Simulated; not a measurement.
The gradient vanishes at this geometry of [trisilylamine]+ (point group C3h).

```xyz
13

Si     0.2796     1.7180     0.4895
N      0.0005    -0.0002    -0.0002
Si    -1.6582    -0.5480    -0.4674
Si     1.3789    -1.1700    -0.0221
H     -1.0245     2.4220     0.4088
H      0.8480     1.6240     1.8696
H      1.3121     2.2154    -0.4713
H     -2.0366     0.3429    -1.6075
H     -1.5712    -1.9881    -0.8157
H     -2.4995    -0.2510     0.7330
H      0.9551    -2.2617     0.9081
H      1.4209    -1.6683    -1.4316
H      2.5950    -0.4350     0.4066
```
Charge +1, spin multiplicity 2.

Question: Is this stationary point a minimum or a saddle point for PBE/def2-TZVP, unrestricted? Give the evidence from the Hessian.

Answer: Minimum. Modes (cm⁻¹): 66, 67, 142, 154, 154, 213 (the lowest ones). No other multiplicity that converged ends lower. At this point <S²> = 0.75.
